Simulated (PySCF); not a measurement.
**From computed data to an observable: oscillator strength and radiative lifetime**

Al(H)2(OH)(NH3) (AlH₆NO), SMILES N.[OH][AlH2] (of its parts, which are bonded in the computed structure), neutral, multiplicity 1.

Geometry optimised at B3LYP-D3(BJ)/def2-TZVP. A frequency run showed that this geometry is not a minimum.

TDDFT-LC-ωPBE/def2-SVPD (PySCF 2.14.0) puts the first singlet state with f over 0.02 at 8.04 eV (vertical), with the transition dipole (-0.516, -0.505, 0.000) in atomic units.

Task: Find the oscillator strength, the wavelength and the radiative lifetime that this transition would have in vacuum if emission retraced absorption.

Result: 
|μ|² = 0.5213 au, so |μ| = 1.84 D. ΔE = 8.04/27.211 = 0.2955 hartree. f = (2/3) ΔE |μ|² = 0.103 (the program prints 0.103).
λ = 1239.84/8.04 = 154 nm; ν = 64847 cm⁻¹.
Einstein's coefficient A = 0.6670 ν² f s⁻¹ (ν in cm⁻¹) = 2.9e8 s⁻¹, so τ = 1/A = 3.5 ns. This state is S4; the lower singlets have f = 0.015, 0.006, 0.001. The figure is the radiative limit of this one transition; relaxation, internal conversion, crossing to triplets and a medium change what is measured.
